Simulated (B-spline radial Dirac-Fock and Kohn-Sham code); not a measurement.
# Photoelectron lines of Am at 6000 eV

System: neutral americium, configuration [Rn] 5f7 7s2.

Method: independent-particle photoionisation in a Dirac-Hartree-Slater potential with a Latter tail, all multipoles, thresholds from Dirac-Fock ΔSCF. Computed with a B-spline atomic structure program. The asymmetry parameter β is from the dipole term alone. Kinetic energies are from the vacuum level. Open shells are spread statistically over j, without multiplet splitting.

The last column is dσ/dΩ = σ/(4π) · [1 − (β/2) P₂(cos θ)] at θ = 90° from the beam of unpolarised light.

```tsv
subshell	electrons	binding (eV)	kinetic (eV)	σ (kb)	β	dσ/dΩ (kb/sr)
M2 (3p1/2)	2	5752.5	247.5	16.4	0.73	1.54
M3 (3p3/2)	4	4712.0	1288.0	44.0	1.24	4.58
M4 (3d3/2)	4	4102.2	1897.8	58.9	1.04	5.91
M5 (3d5/2)	6	3897.6	2102.4	?	?	?
N1 (4s)	2	1631.0	4369.0	4.13	1.75	0.472
N2 (4p1/2)	2	1452.5	4547.5	5.42	1.67	0.611
N3 (4p3/2)	4	1174.5	4825.5	11.9	1.68	1.35
N4 (4d3/2)	4	891.2	5108.8	11.2	1.41	1.20
N5 (4d5/2)	6	840.6	5159.4	14.8	1.35	1.57
N6 (4f5/2)	6	465.8	5534.2	3.96	1.00	0.394
N7 (4f7/2)	8	452.8	5547.2	4.82	0.97	0.476
O1 (5s)	2	376.0	5624.0	1.18	1.77	0.136
O2 (5p1/2)	2	303.1	5696.9	1.42	1.72	0.162
O3 (5p3/2)	4	236.0	5764.0	2.94	1.73	0.334
O4 (5d3/2)	4	126.7	5873.3	2.20	1.45	0.238
O5 (5d5/2)	6	116.6	5883.4	2.87	1.36	0.306
O6 (5f5/2)	3	5.48	5994.5	0.204	1.00	0.0203
O7 (5f7/2)	4	4.30	5995.7	0.240	0.97	0.0238
P1 (6s)	2	58.20	5941.8	0.241	1.77	0.0277
P2 (6p1/2)	2	35.03	5965.0	0.242	1.73	0.0276
P3 (6p3/2)	4	24.10	5975.9	0.440	1.74	0.0502
Q1 (7s)	2	5.00	5995.0	0.0242	1.77	0.00278
```

Task: What are σ and β for M5 (3d5/2)?

Result: σ = 78.1 kb, the largest of all subshells and 29 % of the total, and β = 1.16, which gives dσ/dΩ = 8.02 kb/sr.
